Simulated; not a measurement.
Reactions of C2H7ClSn, SMILES `[CH3][SnH2][CH2]Cl`.

Calculated with an electronic-structure code (gas phase, PBE0-D4/def2-TZVP geometries, no zero-point term in ΔE). CCSD(T)/CBS adds triple-zeta CCSD(T) − MP2 to the extrapolated MP2 energy (def2 sets, frozen cores). This one scheme is used for every species. DFT in def2-TZVPP. Triplets are unrestricted, without spin–orbit coupling. def2 core potentials past Kr. For Sn outer-core shells are correlated without core-valence functions, which leaves a few kJ/mol of doubt a bond. Each species was taken in one conformer, which may not be the lowest.

| reaction | CCSD(T)/CBS(def2) (eV) |
| --- | --- |
| `[CH3][SnH2][CH2]Cl` + `[AlH3]` → `[CH3][SnH2][CH2][AlH2]` + HCl | -0.98 |
| `[CH3][SnH2][CH2]Cl` + H₂ → `[CH3][SnH3]` + `CCl` | -0.38 |
| `[CH3][SnH2][CH2]Cl` + `CCO` → `CC[O][SnH2][CH3]` + `CCl` | ? |
| `[CH3][SnH2][CH2]Cl` + H₂ → `Cl[CH2][SnH3]` + CH₄ | -0.34 |
| `[CH3][SnH2][CH2]Cl` → `[CH3][SnH2][Cl]` + `[CH2]` (triplet) | 3.00 |
| `[CH3][SnH2][CH2]Cl` + H₂ → `[CH3][SnH2][CH3]` + HCl | -0.96 |
| `[CH3][SnH2][CH2]Cl` + `[OH][AlH2]` → `[CH3][SnH2][O][AlH2]` + `CCl` | ? |
| `[CH3][SnH2][CH2]Cl` + H–F → `[F][SnH2][CH2]Cl` + CH₄ | -0.77 |
| `[CH3][SnH2][CH2]Cl` + `N=CO` → `[CH3][SnH2][O]C=N` + `CCl` | ? |

Q: Fill in the missing values. (Estimate.)

A: The calculation gave: `[CH3][SnH2][CH2]Cl` + `CCO` → `CC[O][SnH2][CH3]` + `CCl`: -0.48 eV; `[CH3][SnH2][CH2]Cl` + `[OH][AlH2]` → `[CH3][SnH2][O][AlH2]` + `CCl`: -0.62 eV; `[CH3][SnH2][CH2]Cl` + `N=CO` → `[CH3][SnH2][O]C=N` + `CCl`: -0.46 eV.

Largest T1 diagnostic: 0.014, for `[CH3][SnH2][O]C=N`.

Wall times of runs on species here (2 to 15 atoms): PBE0-D4/def2-TZVPP single point (20 runs), 0.05 to 16 s each on 2 to 4 threads, plus one NVIDIA H100 GPU for one of the runs; PBE0-D4/def2-TZVP vibrational analysis (15 runs), 0.15 s to 1.7 min each on 2 to 4 threads. They ran on various AMD EPYC, Arm Neoverse and Intel Xeon processors (where recorded). Some hosts and some GPUs were shared, and the program was a development build.
